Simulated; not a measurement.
Reactions of Ge$_{3}$H$_{14}$Si$_{3}$ (`[GeH3][SiH2][SiH2][SiH2][GeH2][GeH3]`).

Program: an electronic-structure code. Geometries: PBE0-D4/def2-TZVP. ΔE: electronic, gas phase. CCSD(T)/CBS is the MP2 limit (def2-TZVPP, def2-QZVPP) plus CCSD(T) − MP2 in def2-TZVPP, frozen cores. This one scheme is used for every species, atoms too. No spin–orbit coupling; open shells (•) take unrestricted orbitals. Spin–orbit coupling would lower the free atoms: a little for Si; clearly for Ge. Bonds to Ge are less sure, by a few kJ/mol each and by 10 to 20 or more in all where they break to atoms, as the def2 sets lack core-valence functions. Scalar relativity is left out up to krypton. One conformer a species, not always the lowest.

```tsv
reaction	CCSD/CBS(def2) (kJ/mol)	MP2/CBS(def2) (kJ/mol)	CCSD(T)/CBS(def2) (kJ/mol)
`[GeH3][SiH2][SiH2][SiH2][GeH2][GeH3]` + H₂O → `[SiH3][SiH2][SiH2][GeH3]` + `[OH][GeH2][GeH3]`	21	28	26
`[GeH3][SiH2][SiH2][SiH2][GeH2][GeH3]` → `[SiH3][GeH2][GeH2][SiH2][SiH2][GeH3]`	-16	-18	-15
`[GeH3][SiH2][SiH2][SiH2][GeH2][GeH3]` + `[SiH3][GeH2][SiH3]` → `[SiH3][GeH2][SiH2][GeH2][GeH3]` + `[SiH3][SiH2][SiH2][GeH3]`	1	2	2
`[GeH3][SiH2][SiH2][SiH2][GeH2][GeH3]` → 3 Ge• + 14 H• + 3 Si•	5490	5442	5545
`[GeH3][SiH2][SiH2][SiH2][GeH2][GeH3]` + `CNBF` → `C[N]([GeH3])BF` + `[GeH3][SiH2][SiH2][SiH2][GeH3]`	39	39	39
`[GeH3][SiH2][SiH2][SiH2][GeH2][GeH3]` + `CCO` → `OC[CH2][GeH3]` + `[GeH3][SiH2][SiH2][SiH2][GeH3]`	56	57	57
`[GeH3][SiH2][SiH2][SiH2][GeH2][GeH3]` + `FC[SiH3]` → `F[CH2][GeH2][GeH3]` + `[SiH3][SiH2][SiH2][SiH2][GeH3]`	31	37	32
`[GeH3][SiH2][SiH2][SiH2][GeH2][GeH3]` + `O[SiH](O)F` → `O[SiH](F)[O][GeH3]` + `[GeH3][SiH2][SiH2][SiH2][GeH3]`	0	5	3
`[GeH3][SiH2][SiH2][SiH2][GeH2][GeH3]` + H₂ → `[SiH3][SiH2][SiH2][GeH3]` + `[GeH3][GeH3]`	9	26	18
`[GeH3][SiH2][SiH2][SiH2][GeH2][GeH3]` + `[GeH3][SiH2][GeH3]` → `[GeH3][SiH2][GeH2][SiH2][GeH2][GeH3]` + `[SiH3][SiH2][GeH3]`	-16	-18	-15
```

Largest T1 diagnostic: 0.013, for `[SiH3][SiH2][SiH2][SiH2][GeH3]`.

Wall-clock times of runs on species here (2 to 20 atoms): PBE0-D4/def2-TZVPP single point (22 runs), 0.05 to 6 s each on 2 to 8 threads, plus one NVIDIA H100 GPU for 6 of the runs; PBE0-D4/def2-TZVP vibrational analysis (14 runs), 0.15 s to 2.9 min each on 2 to 8 threads. They ran on various AMD EPYC, Arm Neoverse and Intel Xeon processors (where recorded). Some hosts and some GPUs were shared, and the program was a development build.
